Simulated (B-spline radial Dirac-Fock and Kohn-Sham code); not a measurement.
## What relativity does to the binding energies of Cm⁹¹⁺

System: the Cm⁹¹⁺ ion in the configuration 1s2 2s2 2p1.

Both columns are ΔSCF binding energies of the configuration average from an atomic code on a B-spline grid: non-relativistic Hartree-Fock with a point nucleus, and Dirac-Fock with a finite nucleus and the Coulomb interaction alone, averaged over the two j levels with weights 2j+1.

```tsv
shell	Hartree-Fock (eV)	Dirac-Fock (eV)	shift (eV)	shift (%)
1s	122135.6	141940.4	+19804.82	+16.22
2s	29550.8	35650.4	+6099.59	+20.64
2p	29377.8	31894.4	+2516.58	+8.57
```

Relativity binds 1s, 2s, 2p more strongly, among those listed most of all 2s in relative terms.

Values without a named source are computed, but for edge energies of neutral atoms, which are taken from tables.
